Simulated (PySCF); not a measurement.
C6H11FO.
Numbering: `[F:1][C@@H:2]1[CH2:3][CH2:4][CH2:5][CH2:6][O:7][CH2:8]1` (hydrogens: H9 on C2; H10, H11 on C3; H12, H13 on C4; H14, H15 on C5; H16, H17 on C6; H18, H19 on C8)

The geometry is computed with GFN2-xTB (gas phase).

Q: Give the optimised bond lengths and angles.

A: 
| bond | length (pm) | order |
| --- | --- | --- |
| F1–C2 | 138.8 | single |
| C2–C3 | 152.9 | single |
| C3–C4 | 153.1 | single |
| C4–C5 | 152.6 | single |
| C5–C6 | 152.9 | single |
| C6–O7 | 141.6 | single |
| O7–C8 | 139.9 | single |
| C2–C8 | 154.2 | single |
| C2–H9 | 109.8 | single |
| C3–H10 | 109.2 | single |
| C3–H11 | 109.1 | single |
| C4–H12 | 109.2 | single |
| C4–H13 | 109.2 | single |
| C5–H14 | 109.2 | single |
| C5–H15 | 109.1 | single |
| C6–H16 | 109.6 | single |
| C6–H17 | 109.5 | single |
| C8–H18 | 109.3 | single |
| C8–H19 | 110.2 | single |

Orders are formal, as drawn. A selection of angles:
| angle | degrees |
| --- | --- |
| F1–C2–C3 | 109.5 |
| F1–C2–C8 | 108.8 |
| C3–C2–C8 | 114.9 |
| C2–C3–C4 | 113.5 |
| C3–C4–C5 | 113.4 |
| C4–C5–C6 | 113.0 |
| C5–C6–O7 | 111.8 |
| C6–O7–C8 | 115.5 |
| C2–C8–O7 | 116.2 |

Torsions: F1–C2–C3–C4 -45° (synclinal); C2–C3–C4–C5 -77° (synclinal); C3–C4–C5–C6 57° (synclinal); C4–C5–C6–O7 -70° (synclinal); C5–C6–O7–C8 97° (anticlinal); C6–O7–C8–C2 -59° (synclinal); F1–C2–C8–O7 103° (anticlinal).

The 7-membered ring C2–C3–C4–C5–C6–O7–C8 has internal angles of 111.8° to 116.2°; it is puckered, 0.31 Å rms from its mean plane, widest ring torsion 97°. Of the pairs four or more bonds apart, F1···H13 is among the closest relative to their van der Waals radii: 2.36 Å, 88 % of the sum of Bondi's values.

Point group: C1 (no symmetry element, even within 0.4 Å). No frequency check. The numbers are those of one conformer.

The PBE0/pcSseg-1 NMR shielding run behind this (19 atoms in its input) took 28 s on one thread of Arm Neoverse V2, with a peak memory of 0.86 GiB. The host was shared with other jobs, which can slow a run.
